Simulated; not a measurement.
The numbers below are computed, except where a source is named.
Charge is removed step by step from the 2p3/2 level of Rf5+, starting from [He] 2s2 2p(1/2: 2, 3/2: 4) 3s2 3p6 3d10 4s2 4p6 4d10 4f14 5s2 5p6 5d10 5f13 6s2 6p6. Level of theory: Dirac Kohn-Sham, PBE, spin-unpolarised, spherical densities, finite nucleus; open shells fill j = l - 1/2 first; Fermi nuclear charge, rms radius 5.95 fm (estimated from 0.836 A^(1/3) + 0.57 fm) (a radial shooting solver on a logarithmic mesh with Libxc functionals).

| removed (e) | E - E(0) (eV) | eigenvalue (eV) | E minus straight line (eV) |
|---|---|---|---|
| 0 | 0.000 | -22783 | 0.000 |
| 0.1 | 2280.1 | -22819 | -16.000 |
| 0.2 | 4563.8 | -22854 | -28.453 |
| 0.3 | 6851.0 | -22890 | -37.356 |
| 0.4 | 9141.7 | -22925 | -42.706 |
| 0.5 | 11436.1 | -22961 | -44.498 |
| 0.6 | 13733.9 | -22997 | -42.731 |
| 0.7 | 16035.4 | -23032 | -37.400 |
| 0.8 | 18340.4 | -23068 | -28.504 |
| 0.9 | 20649 | -23104 | -16.038 |
| 1 | 22961 | -23139 | 0.000 |

Removing the whole electron costs 22961 eV by Delta-SCF, against 22783 eV from minus the eigenvalue at the starting occupation. Slater's transition state (half an electron removed) gives 22961 eV. Integrating minus the eigenvalue over the occupation (Janak's theorem) gives 22961 eV. The mean slope of the eigenvalue, de/dn, is 356 eV per electron.

Cost: 11 timed runs behind this needed 0.21 s of wall time each, on one thread (processor not recorded).
